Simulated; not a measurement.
Results of a calculation; reference values are marked as such.
Species: Ds41+. Configuration: [Xe] 4f14 5d1 (the NIST ground configuration).

Code: a radial shooting solver on a logarithmic mesh with Libxc functionals. Model: scalar-relativistic Kohn-Sham, PBEsol, spin-polarised, spherical densities, point nucleus; open shells are filled with parallel spins first (spin-orbit coupling, left out, can overturn this in heavy ions).

Energy parts (hartree):
| part | energy |
|---|---|
| total | -43941.9283 |
| kinetic | 58466.2895 |
| electron-nucleus | -113592.7358 |
| Hartree | 11773.5996 |
| exchange-correlation | -589.0815 |

Orbitals (lengths in bohr, moments of r in powers of bohr; <r^-3> diverges for s and p1/2; r(90%) holds 90 % of the orbital's charge):
| orbital | occ. | eigenvalue (hartree) | <r^4> | <r^-3> | r(90%) |
|---|---|---|---|---|---|
| 1s up | 1 | -6821.955 | 6.836e-08 | - | 0.0192 |
| 1s down | 1 | -6821.954 | 6.836e-08 | - | 0.0192 |
| 2s up | 1 | -1419.387 | 8.433e-06 | - | 0.0670 |
| 2s down | 1 | -1419.370 | 8.433e-06 | - | 0.0670 |
| 2p up | 3 | -1085.479 | 0.00001009 | 106700 | 0.0700 |
| 2p down | 3 | -1085.463 | 0.00001009 | 106700 | 0.0700 |
| 3s up | 1 | -416.5298 | 0.0002991 | - | 0.163 |
| 3s down | 1 | -416.5206 | 0.0002991 | - | 0.163 |
| 3p up | 3 | -327.2624 | 0.0004383 | 27980 | 0.180 |
| 3p down | 3 | -327.2530 | 0.0004382 | 27980 | 0.180 |
| 3d up | 5 | -272.7313 | 0.0003504 | 2517 | 0.171 |
| 3d down | 5 | -272.7171 | 0.0003504 | 2517 | 0.171 |
| 4s up | 1 | -153.4856 | 0.005462 | - | 0.335 |
| 4s down | 1 | -153.4687 | 0.005461 | - | 0.335 |
| 4p up | 3 | -124.2903 | 0.008662 | 8247 | 0.376 |
| 4p down | 3 | -124.2744 | 0.008657 | 8247 | 0.376 |
| 4d up | 5 | -103.3612 | 0.01022 | 705.0 | 0.394 |
| 4d down | 5 | -103.3421 | 0.01021 | 705.1 | 0.394 |
| 4f up | 7 | -83.95084 | 0.008814 | 168.0 | 0.382 |
| 4f down | 7 | -83.93198 | 0.008799 | 168.1 | 0.382 |
| 5s up | 1 | -73.20486 | 0.06491 | - | 0.618 |
| 5s down | 1 | -73.12768 | 0.06478 | - | 0.617 |
| 5p up | 3 | -62.36850 | 0.1013 | 2845 | 0.691 |
| 5p down | 3 | -62.27506 | 0.1012 | 2850 | 0.691 |
| 5d up | 1 | -53.74615 | 0.1345 | 241.7 | 0.744 |
| 5d down | 0 | -53.64906 | 0.1346 | 242.0 | 0.744 |
| 5f up | 0 | -45.65485 | 0.1630 | 54.83 | 0.785 |
| 5f down | 0 | -45.56130 | 0.1631 | 54.89 | 0.785 |
| 6s up | 0 | -43.01086 | 0.4677 | - | 1.01 |
| 6s down | 0 | -42.94583 | 0.4688 | - | 1.01 |
| 6p up | 0 | -37.92796 | 0.6911 | 1318 | 1.11 |
| 6p down | 0 | -37.87395 | 0.6924 | 1315 | 1.11 |

The highest occupied level is 5d up at -1462.5 eV. Spin moment in Bohr magnetons: 1. Summed over all electrons, <r^2> = 5.121 bohr^2, which gives a Langevin (diamagnetic) susceptibility term of -4.06 x 10^-6 cm^3/mol. The density falls to 0.001 e/bohr^3 at r = 1.18 bohr. For comparison, the ionisation energy in NIST's Atomic Spectra Database is 1500 eV (theoretical). In exact Kohn-Sham theory the highest level is minus the ionisation energy, but local and semilocal functionals leave it too shallow, through self-interaction and a potential that decays too fast; potentials with the right tail come closer.

Time and hardware: the run behind this needed 0.31 s (wall time) on one thread (processor not recorded).
